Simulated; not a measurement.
Values are calculated unless marked as measured or tabulated.
Ga V, configuration [Ne] 3p6 3d9 4s2 (not the ground configuration).

Level of theory: scalar-relativistic Kohn-Sham, PBE, spin-polarised, spherical densities, point nucleus; open shells are filled with parallel spins first (a radial shooting solver on a logarithmic mesh with Libxc functionals).

Energy parts (Ry):
part                       energy
total                 -3854.94769
kinetic                3920.56932
electron-nucleus      -9137.03637
Hartree                1505.98643
exchange-correlation   -144.46708

Orbitals (lengths in bohr, moments of r in powers of bohr; r(max) is where P^2 peaks; r(90%) holds 90 % of the orbital's charge):
1s down: occ. 1; eigenvalue (Ry) -758.8453; r(90%) 0.0868; r(max) 0.03178; <r^2> 0.003177; <1/r> 31.31
1s up: occ. 1; eigenvalue (Ry) -758.8452; r(90%) 0.0868; r(max) 0.03178; <r^2> 0.003177; <1/r> 31.31
2s up: occ. 1; eigenvalue (Ry) -99.34610; r(90%) 0.337; r(max) 0.1823; <r^2> 0.05592; <1/r> 6.849
2s down: occ. 1; eigenvalue (Ry) -99.28410; r(90%) 0.337; r(max) 0.1823; <r^2> 0.05587; <1/r> 6.852
2p up: occ. 3; eigenvalue (Ry) -87.35924; r(90%) 0.311; r(max) 0.1463; <r^2> 0.04452; <1/r> 6.719
2p down: occ. 3; eigenvalue (Ry) -87.31283; r(90%) 0.311; r(max) 0.1463; <r^2> 0.04447; <1/r> 6.721
3s up: occ. 0; eigenvalue (Ry) -16.90321; r(90%) 0.944; r(max) 0.5587; <r^2> 0.4636; <1/r> 2.243
3s down: occ. 0; eigenvalue (Ry) -16.79200; r(90%) 0.946; r(max) 0.5590; <r^2> 0.4649; <1/r> 2.239
3p up: occ. 3; eigenvalue (Ry) -13.22884; r(90%) 0.994; r(max) 0.5581; <r^2> 0.4971; <1/r> 2.107
3p down: occ. 3; eigenvalue (Ry) -13.11950; r(90%) 0.996; r(max) 0.5585; <r^2> 0.4990; <1/r> 2.103
3d up: occ. 5; eigenvalue (Ry) -7.20326; r(90%) 1.12; r(max) 0.5093; <r^2> 0.5788; <1/r> 1.840
3d down: occ. 4; eigenvalue (Ry) -7.09410; r(90%) 1.13; r(max) 0.5105; <r^2> 0.5856; <1/r> 1.833
4s up: occ. 1; eigenvalue (Ry) -4.25445; r(90%) 2.45; r(max) 1.528; <r^2> 3.235; <1/r> 0.7890
4s down: occ. 1; eigenvalue (Ry) -4.23316; r(90%) 2.46; r(max) 1.534; <r^2> 3.260; <1/r> 0.7853
4p up: occ. 0; eigenvalue (Ry) -3.37505; r(90%) 2.76; r(max) 1.692; <r^2> 4.054; <1/r> 0.6987
4p down: occ. 0; eigenvalue (Ry) -3.35882; r(90%) 2.77; r(max) 1.699; <r^2> 4.088; <1/r> 0.6952

The highest occupied level is 4s down at -57.595 eV. The configuration is held as typed, so some empty levels lie below it. Summed over all electrons, <r^2> = 15.10 bohr^2, which gives a Langevin (diamagnetic) susceptibility term of -12 x 10^-6 cm^3/mol. Spin moment in Bohr magnetons: 1. The density falls to 0.001 e/bohr^3 at r = 3.06 bohr.

The calculation behind this needed 0.21 s of wall time on one thread (processor not recorded).
